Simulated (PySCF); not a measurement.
Dipole response of No⁸²⁺ (nobelium, charge +82)

[Ar] 3d2, high-spin 3F determinant. Computed with PySCF 2.14 in an uncontracted even-tempered set (16 s from 31 bohr⁻², ratio 2.5; 13 p from 40 bohr⁻², ratio 2.5; 7 d from 40 bohr⁻², ratio 2.5; 4 f from 140 bohr⁻², ratio 2.7; 3 g from 210 bohr⁻², ratio 2.7), with scalar relativity by spin-free X2C-1e. Coupled (time-dependent) response in atomic units; α is the mean over directions.

```json
{"method": "UHF", "mean α (bohr³)": "0.0006500", "C₆ (like pair)": "1.973e-05", "S(−4)": "2.740e-07"}
{"method": "PBE0", "mean α (bohr³)": "0.0006490", "C₆ (like pair)": "1.968e-05", "S(−4)": "2.740e-07"}
```

S(−4) is the Cauchy moment in α(ω) = α(0) + S(−4) ω² + …

Spin-orbit coupling is absent.

α(iu) at PBE0:

| u (hartree) | α(iu) (bohr³) |
| --- | --- |
| 0 | 0.0006490 |
| 6.00 | 0.0006393 |
| 12.0 | 0.0006123 |
| 24.0 | 0.0005272 |
| 36.0 | 0.0004356 |
| 48.0 | 0.0003589 |
| 60.0 | 0.0003005 |
| 90.0 | 0.0002113 |
| 120 | 0.0001641 |
| 180 | 0.0001144 |
| 300 | 6.816e-05 |

A single London oscillator, α(iu) = α/(1 + u²/ω²), gives C₆ = (3/4) ω α². Matching the computed C₆ needs ω = 4 × 1.968e-05 / (3 × 0.0006490²) = 62.3 hartree.

For an ion, C₆ is the dispersion term alone; charge-induced terms of lower order in 1/R come first.

Spin-orbit coupling is strong in this species (close to jj coupling), so the high-spin LS determinant is a model state, not a physical level.
